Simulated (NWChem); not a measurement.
```
   SMILES        formula       geometry optimised at
-  ------  -------------  --------------------------
A      SS           H2S2               PBE0/def2-SVP
B  C[Se]C         C2H6Se               PBE0/def2-SVP
C  F[Si]F  SiF2, singlet  B3LYP/6-31G* (spherical d)
D  [AlH3]           AlH3               PBE0/def2-SVP
```

**Question.** Rank by static isotropic polarisability, lowest first, as NWChem gives it at PBE/def2-SVPD.

**Answer.** C (29.5 bohr³), D (33.9 bohr³), A (45.6 bohr³), B (57.4 bohr³)
